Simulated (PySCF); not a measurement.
GaHO, SMILES [OH][Ga] (connectivity only; charge and spin as stated), neutral, multiplicity 1. Heavy atoms are numbered as in [Ga:1][OH:2]. Hydrogens are named by the atom that carries them.

The structure is a stationary point at PBE-D3(BJ)/def2-TZVP. The geometry has at least one imaginary mode, so it is a saddle point at that level.

The numbers are results of PBE/def2-TZVPD (PySCF), not measurements.

ESP charges are fitted to the potential on shells at 1.4 to 2.0 van der Waals radii. Atomic charges (e), one atom of each kind:

```json
[
 {"atom": "Ga1", "ESP fit": "0.19", "meta-Löwdin": "0.36", "IAO": "[?]"},
 {"atom": "O2 (OH)", "ESP fit": "-0.50", "meta-Löwdin": "-0.69", "IAO": "[?]"},
 {"atom": "H on O2", "ESP fit": "0.30", "meta-Löwdin": "0.33", "IAO": "[?]"}
]
```

Q: Fill in the missing entries. (An estimate is asked for; the answer gives what the named calculation found.)

A: 
- Ga1, IAO: 0.38
- O2 (OH), IAO: -0.73
- H on O2, IAO: 0.35
